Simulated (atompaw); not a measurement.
**Logarithmic derivatives: Ta, PAW (atompaw)**

tantalum, PAW, made with atompaw 4.2.0.5 (PBEsol, non-relativistic). Core [Kr] 4d10 4f14 5s2, reference 5p6 5d3 6s2 6p0. Waves: 6s (bound): rc 2.95 bohr; 6s channel at 2.45 Ry: rc 2.95 bohr; 5p (bound): rc 1.55 bohr; 6p (bound, empty): rc 2.95 bohr; 5d (bound): rc 2.95 bohr; 5d channel at 0.95 Ry: rc 2.95 bohr. Local part: vpsmatchnc scheme with l = 3 at 1 Ry, radius 2.15 bohr. Core correction: smooth core density matched at 2.95 bohr. Augmentation charge: besselshape compensation charge, radius 2.30 bohr; PAW radius 2.95 bohr; waves and projectors: custom polynom2 7 10 vanderbiltortho.

The phase is arctan(r·u′/u) with u = r·R(r), unwrapped; energies in Ry, scanned from -5 to 5 Ry. A pole is an energy at which the radial function vanishes at the test radius. The pseudo phase is shifted by a multiple of π to meet the all-electron one at the reference energy, and phase errors are pseudo minus all-electron; the curves can meet again beyond the range given. Levels narrower than the energy grid can be missing from the lists of poles. n/a: not evaluated, since a narrow level or a reset projector energy made the automatic matching unsafe.

```json
{"channel": "s", "radius (bohr)": "2.96", "reference energy (Ry)": "-0.34", "poles, all-electron": "-4.41, 1.77", "poles, pseudo": "1.76", "unbroken range about the reference energy with phases within 0.05 rad": "n/a", "phase error 1 Ry above the reference energy (rad)": "n/a"}
{"channel": "p", "radius (bohr)": "2.96", "reference energy (Ry)": "-0.11", "poles, all-electron": "-2.69, 2.80", "poles, pseudo": "-2.69, 1.15, 4.98", "unbroken range about the reference energy with phases within 0.05 rad": "below 0.3", "phase error 1 Ry above the reference energy (rad)": "-0.281"}
{"channel": "d", "radius (bohr)": "2.96", "reference energy (Ry)": "-0.35", "poles, all-electron": "0.04, 4.94", "poles, pseudo": "0.04, 4.23", "unbroken range about the reference energy with phases within 0.05 rad": "below 4.0", "phase error 1 Ry above the reference energy (rad)": "-0.000"}
```

Note: ghost state, extra bound levels that the all-electron valence spectrum of the same l lacks: s at -210.6 eV. A true bound ghost makes a file unfit for plane-wave use.

Phases in the d channel:

```tsv
E (Ry)	all-electron	pseudo
-5.00	1.417	1.417
-4.76	1.413	1.413
-4.52	1.409	1.409
-4.28	1.404	1.404
-4.04	1.399	1.399
-3.80	1.393	1.393
-3.56	1.386	1.387
-3.32	1.379	1.379
-3.08	1.371	1.371
-2.84	1.362	1.362
-2.60	1.351	1.351
-2.36	1.338	1.338
-2.12	1.322	1.322
-1.88	1.302	1.302
-1.64	1.275	1.276
-1.40	1.238	1.238
-1.16	1.179	1.179
-0.92	1.066	1.066
-0.68	0.755	0.755
-0.44	-0.517	-0.517
-0.20	-1.358	-1.358
0.04	-1.572	-1.572
0.28	-1.673	-1.673
0.52	-1.744	-1.744
0.76	-1.807	-1.807
1.00	-1.876	-1.876
1.24	-1.964	-1.964
1.48	-2.094	-2.095
1.72	-2.313	-2.318
1.96	-2.730	-2.751
2.20	-3.387	-3.434
2.44	-3.927	-3.974
2.68	-4.215	-4.254
2.92	-4.371	-4.407
3.16	-4.466	-4.502
3.40	-4.530	-4.567
3.64	-4.577	-4.617
3.88	-4.612	-4.659
4.12	-4.641	-4.696
4.36	-4.665	-4.733
4.60	-4.686	-4.773
4.84	-4.705	-4.822
```

Cost: the atompaw run behind this took 1.8 s on one thread (processor not recorded).
